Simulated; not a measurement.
Cost and result up the ladder for GeH2Me(NHMe) (C₂H₉GeN) (13 atoms). The state is a singlet with charge 0. Geometry: PBE-D4/def2-SVP.

Cartesian coordinates in Å:
```
C -1.658 0.518 1.468
C 1.572 -0.905 -1.243
Ge -0.213 0.835 0.180
N 0.448 -0.827 -0.322
H 0.988 1.588 0.818
H -0.745 1.695 -1.021
H -2.049 1.480 1.853
H -1.283 -0.083 2.318
H -2.495 -0.027 0.987
H -0.299 -1.481 -0.579
H 1.359 -0.594 -2.297
H 2.400 -0.259 -0.880
H 1.976 -1.941 -1.283
```

The program on 2 threads of Intel Xeon Platinum 8259CL on a shared host. Times are rough, and most runs start from the orbitals of an earlier one. ωB97M-V/def2-TZVP serves as the yardstick here, not as an exact answer. Differences are given only for rows in sets of like size (and for xTB, whose basis is part of the method), since another set adds its own error. Binding counts from free atoms at the same level (C triplet, Ge triplet, N quartet, H doublet; other spins of the atoms weren't run), without zero-point energy or a counterpoise term.

LC-ωPBE has ω = 0.4 bohr⁻¹. Correlated methods freeze 12 core orbitals; core or outer-core shells of Ge are correlated, in sets that lack core-valence functions. The rows differ in basis, and correlated rows in double-zeta sets carry the largest basis error.

Correlated methods converge slowly with the basis, most of all in double-zeta sets.

```tsv
level	functions	wall time	binding energy per atom (eV)	difference from ωB97M-V/def2-TZVP (eV)
HF/STO-3G	42	0.35 s	3.38	–
PBE-D4/def2-SVP	119	1.6 s	3.60	–
PBE0-D4/def2-SVP	119	2.3 s	3.56	–
PBE-D4/def2-TZVP (with forces)	195	3.8 s	3.59	0.04
LC-ωPBE/def2-TZVP	195	4 s	3.53	-0.02
MP2/def2-TZVP	195	4.2 s	3.43	-0.12
PBE0-D4/def2-TZVP	195	4.4 s	3.54	0.00
CAM-B3LYP-D4/def2-TZVP	195	5 s	3.57	0.02
r2SCAN-D4/def2-TZVP	195	5.5 s	3.54	0.00
ωB97M-V/def2-TZVP	195	12 s	3.55	0.00
CCSD(T)/def2-SVP	119	15 s	3.37	–
```
